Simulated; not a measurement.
Reactions of CH8BGeN, SMILES `B[CH2][GeH2][NH2]`.

Program: an electronic-structure code. Geometries: PBE0-D4/def2-TZVP. ΔE: electronic, gas phase. CBS: MP2 limit from def2 TZ/QZ plus the TZ coupled-cluster correction, frozen cores. This one scheme is used for every species. Functionals use def2-TZVPP. def2 core potentials past Kr. For Ge, I outer-core shells are correlated without core-valence functions, which leaves a few kJ/mol of doubt a bond. Scalar relativity is left out up to krypton. Each species was taken in one conformer, which may not be the lowest. Close contacts that the SMILES don't draw, and that count in the energies: I···B 2.50 Å in `BCI`.

```
                                                                    reaction  PBE0-D4 (kJ/mol)
                            `B[CH2][GeH2][NH2]` + HI → `BCI` + `[NH2][GeH3]`                29
                       `B[CH2][GeH2][NH2]` + CH₄ → `B[CH2][GeH2][CH3]` + NH₃                15
             `B[CH2][GeH2][NH2]` + `[SiH3]Cl` → `BC[SiH2]Cl` + `[NH2][GeH3]`               -11
                     `B[CH2][GeH2][NH2]` + `FCS` → `[NH2][GeH2][S]CF` + `BC`               -53
                       `B[CH2][GeH2][NH2]` + NH₃ → `N[CH2][GeH2][NH2]` + BH₃               130
                       `B[CH2][GeH2][NH2]` + H–F → `[NH2][GeH2][CH2]F` + BH₃               145
           `B[CH2][GeH2][NH2]` + `N[SiH2]S` → `N[SiH2][S][GeH2][NH2]` + `BC`               -65
`B[CH2][GeH2][NH2]` + `[NH2][GeH2][OH]` → `[NH2][GeH2][O][GeH2][NH2]` + `BC`               -49
```

(1) Give the CCSD(T)/CBS values in the same order. (An estimate is asked.)

Largest T1 diagnostic: 0.012, for `[NH2][GeH2][O][GeH2][NH2]`.

## Answers

(1) Computed: 27, 16, -6, -48, 126, 147, -59, -53 kJ/mol.

Wall times of runs on species here (2 to 13 atoms): PBE0-D4/def2-TZVPP single point (20 runs), 0.15 to 9.5 s each on 2 to 4 threads, plus one NVIDIA H100 GPU for 2 of the runs; PBE0-D4/def2-TZVP vibrational analysis (14 runs), 1.2 s to 2.9 min each on 2 to 4 threads. They ran on various AMD EPYC and Arm Neoverse processors (where recorded). Some hosts and some GPUs were shared with other jobs. The program was a development build.
